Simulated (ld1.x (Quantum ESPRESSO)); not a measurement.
BLYP PAW dataset for molybdenum, scalar-relativistic all-electron reference.

* Element: Mo (Z = 42)
* Generator: ld1.x (Quantum ESPRESSO) 7.5
* Type: PAW
* Functional: BLYP
* Relativity: scalar-relativistic
* Frozen core: [Ar] 3d10
* Valence charge: 14
* Reference configuration: 4s2 4p6 4d5 5s1 5p0
* Partial waves: 4s (bound): rcut 1.60, rcutus 1.95 bohr; 5s (bound): rcut 1.60, rcutus 1.95 bohr; 4p (bound): rcut 2.10, rcutus 2.40 bohr; 5p (bound, empty): rcut 2.10, rcutus 2.40 bohr; 4d (bound): rcut 1.50, rcutus 2.05 bohr; 4d channel at 1.7 Ry: rcut 1.50, rcutus 2.05 bohr
* Local potential: all-electron potential smoothed inside 2.25 bohr (lloc = -1)
* Core correction: a·sin(br)/r model core, default radius (ld1.x builds one for every PAW set, though the input has nlcc=.false.)
* Augmentation charge: PSQ, radius 1.45 bohr

All-electron outer shells of the reference configuration (BLYP, scalar-relativistic, ld1.x):

```tsv
shell	level (eV)	outermost node (bohr)	outermost maximum (bohr)
3p	-379.08	0.17	0.38
3d	-220.93	–	0.32
4s	-64.24	0.51	0.99
4p	-38.35	0.52	1.06
5s	-4.05	1.34	2.93
4d	-3.63	0.53	1.38
5p	-1.01	1.54	4.16
```

Q: Does this generation succeed?

A: No. ld1.x (Quantum ESPRESSO) 7.5 stopped with "new_paw_hamiltonian: negative rho": the spherical valence density built from the smooth waves and the augmentation charge turned negative at some radius.

Timing: the run behind this lasted 0.17 s of wall time on one thread (processor not recorded).
